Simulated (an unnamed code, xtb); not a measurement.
## C5H6S3: which of two isomers lies lower

Structure I: `Cc1sc(S)cc1S`, a singlet. Structure II: `CCc1csc(=S)s1`, a singlet. Both are isolated molecules in the gas phase, relaxed with r2SCAN-D4/def2-SVP; the shapes shown needn't be the lowest conformers.

I (Å):

```xyz
14

C    -0.9446   -1.1941    2.5265
C    -0.7838   -0.8173    1.0925
C    -1.0731    0.1487   -1.2147
C     0.0143   -0.6897   -1.1199
C     0.1753   -1.2447    0.1870
S    -1.8701    0.3012    0.3295
S    -1.5458    1.1074   -2.6108
S     1.5110   -2.3140    0.6594
H    -2.0057   -1.2809    2.8058
H    -0.4486   -2.1600    2.7066
H    -0.4840   -0.4515    3.2005
H    -2.7217    0.4833   -2.8687
H     0.6750   -0.9039   -1.9619
H     1.3314   -3.2315   -0.3195
```

II (Å):

```xyz
14

C     0.8050    1.9117    1.2724
C     0.0928    0.8883    0.3982
C     0.6198   -0.5125    0.5354
C     1.6282   -0.9318    1.3398
C     0.8534   -3.1353    0.1188
S     2.0452   -2.6175    1.3111
S     0.6763   -4.6753   -0.4076
S    -0.1239   -1.7720   -0.4324
H     0.3701    2.9103    1.1212
H     0.7102    1.6637    2.3412
H     1.8771    1.9729    1.0283
H     0.1614    1.1856   -0.6644
H    -0.9882    0.8798    0.6299
H     2.1966   -0.2785    2.0054
```

Quicker runs give these differences E(II) − E(I): GFN2-xTB +3.03 kcal/mol; HF/STO-3G −3.36 kcal/mol (at GFN2-xTB geometries); r2SCAN-D4/def2-SVP//GFN2-xTB −4.69 kcal/mol.

Task: Which of the two would you expect CCSD(T)/def2-SVP + ΔMP2/def2-TZVPP electronic energies to favour?

Result: Too close to call at this level: CCSD(T)/def2-SVP + ΔMP2/def2-TZVPP gives E(II) − E(I) = +0.10 kcal/mol.

How the difference moves with the method:

```csv
level,geometry,E(II) − E(I) (kcal/mol),departure from the last row (kcal/mol),"job, with rough time for the two"
GFN2-xTB,GFN2-xTB,+3.03,+2.93,optimisation
HF/STO-3G,GFN2-xTB,−3.36,−3.45,"single point, 0.58 s"
r2SCAN-D4/def2-SVP//GFN2-xTB,GFN2-xTB,−4.69,−4.79,"single point, 6.1 s"
r2SCAN-D4/def2-SVP,r2SCAN-D4/def2-SVP,−2.52,−2.62,"optimisation, 1.7 min"
HF/def2-SVP,r2SCAN-D4/def2-SVP,+6.09,+6.00,part of the CCSD(T) run
MP2/def2-SVP,r2SCAN-D4/def2-SVP,+3.18,+3.08,part of the CCSD(T) run
CCSD(T)/def2-SVP,r2SCAN-D4/def2-SVP,+2.06,+1.97,single point
CCSD(T)/def2-SVP + ΔMP2/def2-TZVPP,r2SCAN-D4/def2-SVP,+0.10,,"single point, 1.9 min"
```

As drawn, II has 1 C–C, 1 C=C, 2 C–S, 1 C=S, 2 C–H in place of 2 C∷S, 3 C∷C, 2 S–H (∷ is an aromatic bond). Structure I has a 5-membered ring (with an aromatic ring), II a 5-membered ring.

The largest departure from CCSD(T)/def2-SVP + ΔMP2/def2-TZVPP is that of HF/def2-SVP, 6.00 kcal/mol. The last row adds to CCSD(T) the change of the MP2 difference between the two basis sets, here −1.97 kcal/mol.

With thermal terms from frequencies at re-optimised GFN2-xTB minima (ideal gas, soft modes damped towards free rotors, one conformer each, 298.15 K, 1 atm): on the last row, ΔE + ΔZPE = +4.34, ΔH = +3.68, ΔG = +5.12 kcal/mol.

The correlated steps freeze 20 core orbitals. Run with the unnamed code, xtb 6.7.1; the last row on 4 threads of Arm Neoverse V1 on a shared host.

Wall times with 14 atoms in the input: unnamed code (10 runs), 0.28 to 79 s each. They ran on 4 threads of Arm Neoverse V1. The machines were shared with other jobs. The unnamed code was a development build.
